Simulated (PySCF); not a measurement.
Someone meant to run PySCF with HF/6-31G on C2H6ClGe, charge +1, singlet, at a GFN2-xTB geometry (a state made from the parent by changing its charge).

The PySCF input:
```python
from pyscf import gto, scf

mol = gto.M(
    atom='''
C    -1.619831   -1.349669    0.287599
Ge    0.036458   -0.261584    0.064994
C     1.928499   -0.859630    0.263586
Cl   -0.239774    1.716982   -0.428055
H    -1.589496   -1.878934    1.241421
H    -1.675737   -2.085214   -0.517536
H    -2.487493   -0.689192    0.247637
H     2.590702   -0.068295   -0.091352
H     2.129092   -1.065275    1.317156
H     2.090406   -1.775304   -0.307328
''',
    basis='6-31g',
    charge=1,
    spin=0,
    verbose=4,
)

mf = scf.RHF(mol)
mf.max_cycles = 200
mf.conv_tol = 1e-2
mf.kernel()
```

Output, abridged:

```
PySCF version 2.14.0

[INPUT] verbose = 4
[INPUT] num. atoms = 10
[INPUT] num. electrons = 66
[INPUT] charge = 1
[INPUT] spin (= nelec alpha-beta = 2S) = 0
[INPUT] symmetry False subgroup None
[INPUT] Mole.unit = angstrom
[INPUT] Symbol           X                Y                Z      unit          X                Y                Z       unit  Magmom
[INPUT]  1 C     -1.619831000000  -1.349669000000   0.287599000000 AA   -3.061036958080  -2.550504768816   0.543483343699 Bohr   0.0
[INPUT]  2 Ge     0.036458000000  -0.261584000000   0.064994000000 AA    0.068895635049  -0.494322118568   0.122820859740 Bohr   0.0
[INPUT]  3 C      1.928499000000  -0.859630000000   0.263586000000 AA    3.644334941498  -1.624465268460   0.498105350270 Bohr   0.0
[INPUT]  4 Cl    -0.239774000000   1.716982000000  -0.428055000000 AA   -0.453107191791   3.244625740808  -0.808906716251 Bohr   0.0
[INPUT]  5 H     -1.589496000000  -1.878934000000   1.241421000000 AA   -3.003712116092  -3.550670666134   2.345945695284 Bohr   0.0
[INPUT]  6 H     -1.675737000000  -2.085214000000  -0.517536000000 AA   -3.166683986800  -3.940483371109  -0.978001299603 Bohr   0.0
[INPUT]  7 H     -2.487493000000  -0.689192000000   0.247637000000 AA   -4.700680506773  -1.302384127241   0.467966108309 Bohr   0.0
[INPUT]  8 H      2.590702000000  -0.068295000000  -0.091352000000 AA    4.895717250363  -0.129058845677  -0.172630260931 Bohr   0.0
[INPUT]  9 H      2.129092000000  -1.065275000000   1.317156000000 AA    4.023400774002  -2.013077997346   2.489064103328 Bohr   0.0
[INPUT] 10 H      2.090406000000  -1.775304000000  -0.307328000000 AA    3.950294829148  -3.354838347845  -0.580765750410 Bohr   0.0

nuclear repulsion = 357.174744216288
number of shells = 40
number of NR pGTOs = 204
number of NR cGTOs = 70
basis = 6-31g
ecp = {}

******** <class 'pyscf.scf.hf.RHF'> ********
method = RHF
initial guess = minao
damping factor = 0
level_shift factor = 0
DIIS = <class 'pyscf.scf.diis.CDIIS'>
diis_start_cycle = 1
diis_space = 8
diis_damp = 0
SCF conv_tol = 0.01
SCF conv_tol_grad = None
SCF max_cycles = 50
direct_scf = True
direct_scf_tol = 1e-13
<class 'pyscf.scf.hf.RHF'> does not have attributes  max_cycles
Set gradient conv threshold to 0.1
Initial guess from minao.
init E= -2613.33921185292
  HOMO = -0.315671963698921  LUMO = -0.0238982692456027  gap/eV = 7.93957
cycle= 1 E= -2613.39033717389  delta_E= -0.0511  |g|= 0.375  |ddm|= 2.64
  HOMO = -0.637948269841202  LUMO = -0.246697828635774  gap/eV = 10.64647
cycle= 2 E= -2613.4531991609  delta_E= -0.0629  |g|= 0.152  |ddm|= 0.972
  HOMO = -0.63329444112095  LUMO = -0.195465949155606  gap/eV = 11.91392
cycle= 3 E= -2613.45935712482  delta_E= -0.00616  |g|= 0.0443  |ddm|= 0.219
  HOMO = -0.628529264809403  LUMO = -0.190737421735759  gap/eV = 11.91292
Extra cycle  E= -2613.45998363227  delta_E= -0.000627  |g|= 0.0216  |ddm|= 0.0733
converged SCF energy = -2613.45998363227
```

Q: Find the mistake and give the fix.

A: mf.max_cycles is no attribute (max_cycle is), and conv_tol is loose. The run ends without an error, but with the wrong result: -2613.45998 Eh against -2613.46011 Eh for the correct input (0.078 kcal/mol). Mend: drop both lines.
```diff
 mf = scf.RHF(mol)
-mf.max_cycles = 200
-mf.conv_tol = 1e-2
 mf.kernel()
```
